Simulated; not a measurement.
Program: an electronic-structure code. Geometries: PBE0-D4/def2-TZVP. ΔE: electronic, gas phase. CCSD(T)/CBS is the MP2 limit (def2-TZVPP, def2-QZVPP) plus CCSD(T) − MP2 in def2-TZVPP, frozen cores. This one scheme is used for every species. Functionals use def2-TZVPP. B3LYP here is the variant with VWN-RPA as its local correlation; programs differ in this. Each species was taken in one conformer, which may not be the lowest.

Consider the formal exchange of groups at the Si–C bond: `CC[SiH2]C` + `F[SiH2][SiH3]` → `C[SiH2][SiH](F)[SiH3]` + `CC`.

```tsv
level	ΔE (kJ/mol)
B3LYP-D4	-12.4
ωB97X-V	-8.7
CCSD/def2-TZVPP	-4.9
SCS-MP2/def2-QZVPP	-0.4
```

Problem. What does CCSD(T)/CBS give? (An estimate is asked.)

Solution. The program gave: -6.9 kJ/mol. The listed levels differ from it by -5.5, -1.8, 2.0, 6.5 kJ/mol.

Largest T1 diagnostic among the species: 0.012.

From PBE to PBE0 (25 % exact exchange), in def2-TZVPP and without D4, ΔE moves by +4.4 kJ/mol.

CCSD(T)/CBS has its own doubt, a few kJ/mol and more with outer-core shells, so smaller differences from it don't rank the levels.

Wall time of a run on species here: CCSD(T)/def2-QZVPP single point, 4.8 min. It ran on 2 threads (processor not recorded). Development build of the program.
